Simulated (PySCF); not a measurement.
NMR parameters of Pt(CS)3(CO)

Pt(CS)3(CO), C4OPtS3.

Geometry:
| atom | x (Å) | y (Å) | z (Å) |
| --- | --- | --- | --- |
| Pt1 | -0.001 | -0.026 | 0.004 |
| C2 | -0.061 | -0.059 | 1.938 |
| S3 | -0.063 | -0.021 | 3.482 |
| C4 | 1.829 | -0.067 | -0.617 |
| S5 | 3.302 | -0.027 | -1.081 |
| C6 | -0.907 | 1.531 | -0.699 |
| S7 | -1.573 | 2.818 | -1.235 |
| C8 | -0.936 | -1.649 | -0.697 |
| O9 | -1.457 | -2.569 | -1.119 |

GIAO calculations in PySCF on the PBE0-D3(BJ)/def2-SVP structure: isolated species, scalar relativity only through the core potential, equivalent atoms averaged; basis pcSseg-1 (def2-TZVP on Pt).

Q: Give the isotropic shieldings (ppm) with KT2, PBE0.

A: 
| atoms | environment | KT2 | PBE0 |
| --- | --- | --- | --- |
| S3/S5/S7 | sulfur bonded to C | 130 | 67 |
| O9 | oxygen bonded to C | -79.1 | -95.8 |
| C2/C4/C6 | carbon bonded to Pt, S | -117.6 | -157.4 |
| C8 | carbon bonded to O, Pt | -1.4 | -19.5 |
| HOMO–LUMO gap (eV) | – | 2.91 | 4.47 |

Q: And the chemical shifts, against references computed in the same way?

A: 
| atoms | nucleus, reference | KT2 | PBE0 |
| --- | --- | --- | --- |
| S3/S5/S7 | ³³S, CS2 | 389 | 428 |
| O9 | ¹⁷O, H2O | 409.7 | 430.3 |
| C2/C4/C6 | ¹³C, TMS | 300.8 | 341.8 |
| C8 | ¹³C, TMS | 184.6 | 203.9 |

Q: Which part of the shielding of S3/S5/S7 depends on the functional?

A: Diamagnetic: KT2 1060, PBE0 1058 ppm; paramagnetic: KT2 -930, PBE0 -990 ppm. The diamagnetic part, set mainly by inner electrons, hardly moves; the paramagnetic part goes with low-lying magnetically allowed excitations and carries the spread.

Pt is described by an effective core potential, so it has no shielding of its own here; spin–orbit effects on the atoms bonded to it, which can be large, are absent, and the values of these neighbours are rough. Unscaled 17O shifts of doubly bonded oxygen tend to come out too high, by tens of ppm or more. Experimental scales use liquid or dissolved standards, which lie at an offset from isolated H2O (liquid H2O: subtract about 36 ppm).

Wall-clock times with 9 atoms in the input: KT2/pcSseg-1 Pt:def2-TZVP NMR shielding, 2.3 min; PBE0/pcSseg-1 Pt:def2-TZVP NMR shielding, 2.6 min. They ran on one thread of Intel Xeon at 2.5 GHz. This isn't a like-for-like benchmark. The hosts were shared with other jobs.
